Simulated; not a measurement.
Isoelectronic series with 16 electrons, each ion in its NIST ground configuration. Calculated with a radial shooting solver on a logarithmic mesh with Libxc functionals: Dirac Kohn-Sham, PBE, spin-unpolarised, spherical densities, point nucleus; open shells fill j = l - 1/2 first. Total energies (hartree) and mean radii <r> (bohr):

| ion | configuration | E (hartree) | 3p3/2 | 3p1/2 |
|---|---|---|---|---|
| S | [Ne] 3s2 3p4 | -399.04893 | 2.076 | 2.066 |
| Cr8+ | [Ne] 3s2 3p4 | -1028.21674 | 0.8318 | 0.8264 |
| Ge16+ | [Ne] 3s2 3p4 | -1967.26614 | 0.5361 | 0.5303 |
| Zr24+ | [Ne] 3s2 3p4 | -3225.15628 | 0.3965 | 0.3898 |
| Cd32+ | [Ne] 3s2 3p4 | -4814.99732 | 0.3143 | 0.3066 |
| Ba40+ | [Ne] 3s2 3p4 | -6754.5780 | 0.2600 | 0.2512 |
| Gd48+ | [Ne] 3s2 3p4 | -9067.5995 | 0.2214 | 0.2114 |
| Hf56+ | [Ne] 3s2 3p4 | -11785.6302 | 0.1923 | 0.1811 |
| Hg64+ | [Ne] 3s2 3p4 | -14951.2219 | 0.1697 | 0.1570 |
| Ra72+ | [Ne] 3s2 3p4 | -18623.0939 | 0.1515 | 0.1373 |
| Cm80+ | [Ne] 3s2 3p4 | -22885.3100 | 0.1365 | 0.1206 |
| Rf88+ | [Ne] 3s2 3p4 | -27864.9947 | 0.1240 | 0.1061 |

Run times: 12 timed runs behind this took 0.09 to 0.1 s of wall time each (median 0.1 s), on one thread (processor not recorded).
